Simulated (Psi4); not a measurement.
C4H16Ga2N2, singlet, at a GFN2-xTB geometry (such geometries of metal compounds can be far from the true shape). Base run: M06-2X/STO-3G in Psi4 1.11.

Geometry (Å):
```xyz
24

Ga     1.4860    -0.0287     0.0028
Ga    -1.4860     0.0287    -0.0025
N      0.0274     1.4167     0.0072
H      0.0408     2.0365    -0.8024
H      0.0377     2.0268     0.8242
C      2.2968    -0.0453     1.8573
H      2.9072    -0.9363     2.0291
H      1.5084    -0.0304     2.6162
H      2.9411     0.8213     2.0300
C      2.2861    -0.0432    -1.8563
H      2.8953    -0.9341    -2.0331
H      2.9292     0.8236    -2.0322
H      1.4928    -0.0276    -2.6102
N     -0.0274    -1.4167     0.0058
H     -0.0379    -2.0358    -0.8044
H     -0.0406    -2.0275     0.8222
C     -2.3034     0.0436     1.8491
H     -2.9484    -0.8232     2.0187
H     -2.9144     0.9345     2.0196
H     -1.5177     0.0280     2.6108
C     -2.2794     0.0449    -1.8645
H     -2.9219    -0.8217    -2.0435
H     -1.4835     0.0299    -2.6155
H     -2.8880     0.9360    -2.0426
```
All else is at Psi4's defaults (density fitting).
Base energy -4072.71604 Eh.

Each row names what was changed in the base input (with any setting that the change needs).

| change | ΔE vs base (kcal/mol) | <S^2> | SCF cycles | dipole (D) |
|---|---|---|---|---|
| base | 0.000 | 0.000 | 13 | 0.03 |
| charge = 0; multiplicity = 3 | 64.9 | 2.132 | 23 | 0.02 |
| charge = 1; multiplicity = 4 | ___ | ___ | 40 | - |
| reference = unrestricted | 0.000 | 0.000 | 13 | 0.03 |
| charge = -1; multiplicity = 2 | 155.5 | 0.789 | 19 | - |
| charge = 1; multiplicity = 2 | 68.2 | 0.760 | 40 | - |
| charge = 0; multiplicity = 5 | ___ | ___ | 23 | 0.02 |
| charge = 2; multiplicity = 1 | 370.0 | 0.000 | 57 | - |

Problem. Some entries are withheld; supply them.

Solution. 
- charge = 1; multiplicity = 4, ΔE vs base (kcal/mol): 113.2
- charge = 1; multiplicity = 4, <S^2>: 3.757
- charge = 0; multiplicity = 5, ΔE vs base (kcal/mol): 138.3
- charge = 0; multiplicity = 5, <S^2>: 6.006

Open shells are given as the SCF converged; they aren't shown to be the lowest states, and a large step between rows can be another state.

All states are at the same geometry, so the differences are vertical. STO-3G is a minimal basis, and the 68.2 kcal/mol to the doublet cation is far below the real ionisation energy of such a molecule; the gaps here describe this calculation, not the real compound. Another spin state of an ion may lie lower. Anions depend strongly on diffuse functions, and one that lies above the neutral species isn't bound at this level. A row whose <S^2> is well above S(S+1) is a mixture of spin states.
